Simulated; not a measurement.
Consider the formal exchange of groups at a Zn–C bond: `[F][Zn][CH2]S` + `[GaH3]` → `[F][Zn][GaH2]` + CH₃SH.

Program: an electronic-structure code. Geometries: PBE0-D4/def2-TZVP. ΔE: electronic, gas phase. CBS: MP2 limit from def2 TZ/QZ plus the TZ coupled-cluster correction, frozen cores. This one scheme is used for every species. Functionals use def2-TZVPP. HSE06 is defined as in plane-wave codes. For Ga outer-core shells are correlated without core-valence functions, which leaves a few kJ/mol of doubt a bond. Scalar relativity is left out up to krypton. One conformer a species, not always the lowest.

`[F][Zn][CH2]S`:

```xyz
7

F     0.345    0.620   -3.029
Zn   -0.015    0.071   -1.405
C    -0.376   -0.474    0.403
S     0.064    0.819    1.600
H     0.088   -1.424    0.670
H    -1.455   -0.600    0.514
H     1.348    0.988    1.248
```

`[GaH3]`:

Z-matrix (Å, degrees):
```
Ga
H 1 1.568
H 1 1.568 2 120.0
H 1 1.568 2 120.0 3 -179.9
```

`[F][Zn][GaH2]`:

Cartesian coordinates in Å:
```
F 0.705 2.555 -1.765
Zn 0.313 1.135 -0.785
Ga -0.220 -0.797 0.551
H 0.656 -1.187 1.797
H -1.454 -1.707 0.202
```

CH₃SH:

```xyz
6

C     0.488   -0.048   -0.028
S    -1.062    0.542    0.686
H     0.545   -1.136   -0.017
H     1.283    0.348    0.604
H     0.630    0.327   -1.041
H    -1.885   -0.033   -0.204
```

| level | ΔE (eV) |
| --- | --- |
| HSE06-D4 | -0.86 |
| PBE-QIDH | -0.81 |

Task: What does CCSD(T)/CBS give? (Best estimate.)

Result: the program gave: -0.83 eV. The listed levels differ from it by -0.03, 0.02 eV.

Task: What do rigid-rotor, harmonic-oscillator terms from PBE0-D4/def2-TZVP frequencies (298.15 K, 1 bar) make of the CCSD(T)/CBS value? (Estimate.)

Result: Computed: ΔZPE = +0.12 eV, ΔH = -0.71 eV, ΔS = 16 J/(mol·K), ΔG = -0.76 eV.

Largest T1 diagnostic among the species: 0.016.

Leaving LDA and LC-ωPBE aside and taking each functional with its dispersion term where it has one, the values, not all of them listed here, spread over 0.14 eV, from BHLYP-D4 to B97M-V. LDA lies +0.10 eV from PBE without D4. The D4 term adds +0.04 eV with B3LYP and +0.02 eV with PBE0; it sums over pairs of atoms, weighted by their polarisabilities, and B3LYP, whose exchange is more repulsive, gets the larger term. From r2SCAN to r2SCAN0 (25 % exact exchange), in def2-TZVPP and without D4, ΔE moves by −0.04 eV.

B3LYP here is the variant with VWN-RPA as its local correlation; programs differ in this.

CCSD(T)/CBS has its own doubt, a few kJ/mol and more with outer-core shells, so smaller differences from it don't rank the levels.

Wall-clock times of runs on species here (4 to 7 atoms): HSE06-D4/def2-TZVPP single point, 1 s on 2 threads; PBE0-D4/def2-TZVPP single point (4 runs), 0.35 to 2.7 s each on 2 to 4 threads; LC-wPBE/def2-TZVPP single point (3 runs), 0.4 to 2 s each on 2 to 4 threads; CCSD(T)/def2-TZVPP single point (2 runs), 1.4 to 2.8 s each on 2 to 4 threads; PBE0-D4/def2-TZVP relaxation (4 runs), 2.3 to 19 s each on 2 to 4 threads; PBE0-D4/def2-TZVP vibrational analysis (4 runs), 7.5 to 78 s each on 2 to 4 threads. They ran on Arm Neoverse V2 or Intel Xeon 6975P-C (where recorded). Some hosts were shared with other jobs. The program was a development build.
